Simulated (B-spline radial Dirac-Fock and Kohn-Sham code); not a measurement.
**Compton profile of Np**

System: atomic neptunium, 1s2 2s2 2p6 3s2 3p6 3d10 4s2 4p6 4d10 4f14 5s2 5p6 5d10 5f5 6s2 6p6 7s2 (not the ground configuration).

Calculated with a radial B-spline solver, using the impulse approximation on relativistic Hartree-Fock (Dirac-Fock) wave functions, averaged over the configuration. pz is in atomic units of momentum; subshell profiles are per electron, for a selection of subshells; open shells are spread over both j values by their weights.

```tsv
pz	J total	J 4d3/2	J 5s1/2	J 5d3/2	J 7s1/2
0.2	12.26	0.0579	0.230	0.142	1.05
0.3	11.02	0.0579	0.227	0.142	0.491
0.4	10.25	0.0579	0.222	0.142	0.194
0.5	9.800	0.0579	0.216	0.142	0.0886
0.6	9.456	0.0579	0.209	0.142	0.0666
0.8	8.729	0.0579	0.193	0.142	0.0627
1	7.934	0.0579	0.173	0.141	0.0445
1.2	7.212	0.0579	0.152	0.140	0.0246
1.4	6.630	0.0579	0.131	0.138	0.0121
1.6	6.176	0.0579	0.111	0.134	0.00619
1.8	5.811	0.0578	0.0919	0.130	0.00416
2	5.493	0.0578	0.0753	0.124	0.00374
2.5	4.758	0.0576	0.0452	0.103	0.00348
3	4.058	0.0571	0.0303	0.0775	0.00231
4	2.995	0.0548	0.0247	0.0345	0.000605
5	2.425	0.0500	0.0229	0.0128	0.000389
7	1.802	0.0345	0.00910	0.00557	0.000225
10	1.106	0.0127	0.00310	0.00377	4.74e-05
15	0.5469	0.00252	0.00154	0.000570	2.58e-05
20	0.3136	0.00224	0.000353	0.000384	5.51e-06
30	0.1267	0.00102	0.000234	0.000199	3.50e-06
40	0.06111	0.000293	6.85e-05	5.87e-05	1.04e-06
60	0.02014	2.61e-05	9.17e-06	5.24e-06	< 1e-6
100	0.004796	< 1e-6	5.96e-06	< 1e-6	< 1e-6
```

Q: What is the peak value J(0), and which subshell contributes most to it?

A: J(0) = 14.25. The 7s1/2 subshell gives the largest part, 28 %.

Mean momentum ⟨p⟩ by subshell (a.u.): 1s1/2 114, 2s1/2 40.4, 2p1/2 52.3, 2p3/2 41.9, 3s1/2 20.0, 3p1/2 23.8, 3p3/2 20.6, 3d3/2 24.8, 3d5/2 23.8, 4s1/2 10.7, 4p1/2 12.0, 4p3/2 10.7, 4d3/2 12.1, 4d5/2 11.7, 4f5/2 12.8, 4f7/2 12.6, 5s1/2 5.33, 5p1/2 5.73, 5p3/2 5.12, 5d3/2 5.18, 5d5/2 5.00, 5f5/2 3.61, 5f7/2 3.49, 6s1/2 2.21, 6p1/2 2.23, 6p3/2 1.88, 7s1/2 0.531.
